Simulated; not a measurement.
C2H2O, SMILES `C#CO` (charge 0, multiplicity 1).

Cartesian coordinates (Å):
```xyz
5

C      1.0863     0.1395     0.0048
C     -0.0454    -0.1609     0.2559
O     -1.2555    -0.5686     0.5363
H      2.0863     0.4134    -0.2182
H     -1.8717     0.1766     0.5469
```
Charge 0, spin multiplicity 1.

Frozen-core energies in cc-pVDZ from the program at a geometry from B3LYP-D3(BJ)/def2-TZVP; the HF reference has <S^2> = 0.00 and the T1 diagnostic is 0.013.

| level | energy (Ha) | difference from CCSDT(Q) (mHa) |
|---|---|---|
| HF | -151.68056 | 469.41 |
| MP2 | -152.11591 | 34.06 |
| CCSD | -152.13237 | 17.61 |
| CCSD(T) | -152.14797 | 2.01 |
| CCSDT | -152.14835 | 1.62 |
| CCSDT(Q) | -152.14997 | 0.00 |
